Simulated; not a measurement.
All-electron atom: Ce in [Xe] 4f1 5d1 6s2.

All-electron calculation, scalar-relativistic Kohn-Sham, PBEsol, spin-polarised, spherical densities, point nucleus; open shells are filled with parallel spins first (spin-orbit coupling, left out, can overturn this in heavy ions). Program: a radial shooting solver on a logarithmic mesh with Libxc functionals.

Energy parts (eV):
total: -241014.27
kinetic: 255445.71
electron-nucleus: -583920.65
Hartree: 93061.63
exchange-correlation: -5600.96

Orbitals (lengths in bohr, moments of r in powers of bohr; <r^-3> diverges for s and p1/2; r(max) is where P^2 peaks):
| orbital | occ. | eigenvalue (eV) | r(max) | <r^-3> | <1/r> | <r> |
|---|---|---|---|---|---|---|
| 1s down | 1 | -40252.81 | 0.01574 | - | 63.33 | 0.02458 |
| 1s up | 1 | -40252.81 | 0.01574 | - | 63.33 | 0.02458 |
| 2s up | 1 | -6445.322 | 0.08910 | - | 14.60 | 0.1052 |
| 2s down | 1 | -6445.292 | 0.08910 | - | 14.60 | 0.1052 |
| 2p up | 3 | -5773.151 | 0.07169 | 7968 | 13.82 | 0.09238 |
| 2p down | 3 | -5773.129 | 0.07169 | 7968 | 13.82 | 0.09238 |
| 3s up | 1 | -1387.760 | 0.2548 | - | 5.297 | 0.2788 |
| 3s down | 1 | -1387.491 | 0.2547 | - | 5.298 | 0.2788 |
| 3p up | 3 | -1174.019 | 0.2493 | 1594 | 5.016 | 0.2768 |
| 3p down | 3 | -1173.751 | 0.2493 | 1595 | 5.017 | 0.2768 |
| 3d up | 5 | -870.2207 | 0.2052 | 218.5 | 4.759 | 0.2537 |
| 3d down | 5 | -870.0000 | 0.2052 | 218.6 | 4.760 | 0.2536 |
| 4s up | 1 | -280.9068 | 0.5931 | - | 2.212 | 0.6375 |
| 4s down | 1 | -280.1392 | 0.5930 | - | 2.212 | 0.6374 |
| 4p up | 3 | -211.1261 | 0.6192 | 344.3 | 2.040 | 0.6751 |
| 4p down | 3 | -210.3523 | 0.6191 | 344.3 | 2.040 | 0.6750 |
| 4d up | 5 | -110.7182 | 0.6524 | 38.74 | 1.778 | 0.7446 |
| 4d down | 5 | -109.9321 | 0.6523 | 38.75 | 1.778 | 0.7445 |
| 5s up | 1 | -40.9291 | 1.370 | - | 0.8737 | 1.517 |
| 5s down | 1 | -40.1630 | 1.371 | - | 0.8735 | 1.517 |
| 5p up | 3 | -23.5422 | 1.544 | 50.27 | 0.7441 | 1.760 |
| 5p down | 3 | -22.7806 | 1.544 | 50.24 | 0.7439 | 1.760 |
| 4f up | 1 | -5.7524 | 0.7089 | 4.241 | 1.209 | 1.104 |
| 4f down | 0 | -4.9545 | 0.7086 | 4.239 | 1.208 | 1.107 |
| 6s up | 1 | -3.9328 | 3.692 | - | 0.2948 | 4.268 |
| 6s down | 1 | -3.5546 | 3.791 | - | 0.2847 | 4.403 |
| 5d up | 1 | -3.3462 | 2.163 | 2.455 | 0.4538 | 2.906 |
| 5d down | 0 | -2.7091 | 2.172 | 2.321 | 0.4413 | 3.019 |

The highest occupied level is 5d up at -3.346 eV. The configuration is held as typed, so some empty levels lie below it. The density falls to 0.001 e/bohr^3 at r = 5.43 bohr. Summed over all electrons, <r^2> = 92.58 bohr^2, which gives a Langevin (diamagnetic) susceptibility term of -73.3 x 10^-6 cm^3/mol. Spin moment in Bohr magnetons: 2.

The calculation behind this needed 0.32 s (wall time) on one thread (processor not recorded).
